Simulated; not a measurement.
A set of 12 reactions (hydrogenolysis), with CCSD(T)/CBS values in kJ/mol:

| reaction | ΔE |
| --- | --- |
| `NC(=O)[SiH2]CCl` + H₂ → `NC(=O)[SiH3]` + `CCl` | -24.0 |
| `C=CCCC=C` + H₂ → `C=CCC` + `C=C` | -48.3 |
| `F[SiH2]OCI` + H₂ → `CO[SiH2]F` + HI | -56.7 |
| `C=[C](Cl)[AlH][CH3]` + H₂ → `C=[CH][AlH][CH3]` + HCl | -64.8 |
| `CC(O)(F)[SeH]` + H₂ → H₂Se + `CC(O)F` | -62.8 |
| `[GeH3][SiH2][SiH2][SiH2][GeH3]` + H₂ → `[SiH3][SiH2][SiH2][GeH3]` + GeH₄ | 8.1 |
| `B[CH2][SnH2][Cl]` + H₂ → `[CH3][SnH2][Cl]` + BH₃ | 16.9 |
| `[NH2][GaH][Br]` + H₂ → `[GaH2][Br]` + NH₃ | 34.8 |
| `C=C[O][InH2]` + H₂ → `C=C` + `[OH][InH2]` | -70.3 |
| `C[NH][GaH][SH]` + H₂ → `[SH][GaH2]` + CH₃NH₂ | 29.1 |
| `CC(C)[O][AlH2]` + H₂ → `CC[O][AlH2]` + CH₄ | -53.8 |
| `C[N]([GeH3])[SiH2]F` + H₂ → `C[N]([SiH3])[GeH3]` + H–F | 137.6 |

Program: an electronic-structure code. Geometries: PBE0-D4/def2-TZVP. ΔE: electronic, gas phase. CBS: MP2 limit from def2 TZ/QZ plus the TZ coupled-cluster correction, frozen cores. This one scheme is used for every species. DFT in def2-TZVPP. B3LYP here is the variant with VWN-RPA as its local correlation; programs differ in this. Elements past krypton have def2 core potentials. For Br, Ga, Ge, I, In, Se, Sn outer-core shells are correlated without core-valence functions, which leaves a few kJ/mol of doubt a bond. Scalar relativity is left out up to krypton. Each species was taken in one conformer, which may not be the lowest.

(1) Give the mean, mean absolute and largest difference (level minus CCSD(T)/CBS, kJ/mol) for: PBE-D4, r2SCAN-D4, PBE0-D4, B3LYP-D4, ωB97M-V, B2PLYP, B3LYP, HF/def2-TZVPP, MP2/def2-TZVPP, SCS-MP2/def2-TZVPP, CCSD/def2-TZVPP, MP2/def2-QZVPP, HF/CBS(def2), MP2/CBS(def2). (Best estimate.)

The largest T1 diagnostic in the set is 0.017, for `[OH][InH2]` (customary mark 0.02).

CCSD(T)/CBS is a level of theory with its own doubt, and the functionals carry their triple-zeta basis error, so these figures describe this set and don't rank the functionals.

Results:

(1) Computed: 
```json
{"level": "PBE-D4", "mean": "3.9", "mean absolute": "7.2", "largest": "15.4"}
{"level": "r2SCAN-D4", "mean": "3.1", "mean absolute": "4.4", "largest": "13.9"}
{"level": "PBE0-D4", "mean": "-1.7", "mean absolute": "4.7", "largest": "-10.9"}
{"level": "B3LYP-D4", "mean": "-1.1", "mean absolute": "3.8", "largest": "9.5"}
{"level": "ωB97M-V", "mean": "-2.5", "mean absolute": "3.8", "largest": "-10.0"}
{"level": "B2PLYP", "mean": "-6.2", "mean absolute": "6.9", "largest": "-13.0"}
{"level": "B3LYP", "mean": "-11.5", "mean absolute": "11.7", "largest": "-19.9"}
{"level": "HF/def2-TZVPP", "mean": "-26.9", "mean absolute": "26.9", "largest": "-40.2"}
{"level": "MP2/def2-TZVPP", "mean": "3.6", "mean absolute": "3.6", "largest": "6.5"}
{"level": "SCS-MP2/def2-TZVPP", "mean": "-2.4", "mean absolute": "2.8", "largest": "-8.7"}
{"level": "CCSD/def2-TZVPP", "mean": "-8.3", "mean absolute": "8.3", "largest": "-15.6"}
{"level": "MP2/def2-QZVPP", "mean": "5.1", "mean absolute": "5.1", "largest": "7.7"}
{"level": "HF/CBS(def2)", "mean": "-26.9", "mean absolute": "27.2", "largest": "-41.9"}
{"level": "MP2/CBS(def2)", "mean": "6.2", "mean absolute": "6.2", "largest": "8.7"}
```

Wall times of runs on species here (2 to 17 atoms): PBE-D4/def2-TZVPP single point (36 runs), 0.1 to 18 s each on 2 to 8 threads, plus one NVIDIA H100 GPU for 4 of the runs; B3LYP-D4/def2-TZVPP single point (36 runs), 0.1 to 22 s each on 2 to 8 threads, plus one NVIDIA H100 GPU for 4 of the runs; CCSD(T)/def2-QZVPP single point (13 runs), 0.15 to 33 s each on 2 threads, plus one NVIDIA H100 GPU for 3 of the runs; wB97M-V/def2-TZVPP single point (36 runs), 0.15 to 39 s each on 2 to 8 threads, plus one NVIDIA H100 GPU for 4 of the runs; PBE0-D4/def2-TZVP relaxation (36 runs), 0.15 s to 3 min each on 2 to 8 threads, plus one NVIDIA H100 GPU for 5 of the runs; PBE0-D4/def2-TZVP vibrational analysis (30 runs), 0.15 s to 9.5 min each on 2 to 8 threads, plus one NVIDIA H100 GPU for 3 of the runs. They ran on various AMD EPYC, Arm Neoverse and Intel Xeon processors (where recorded). Some hosts and some GPUs were shared, and the program was a development build.
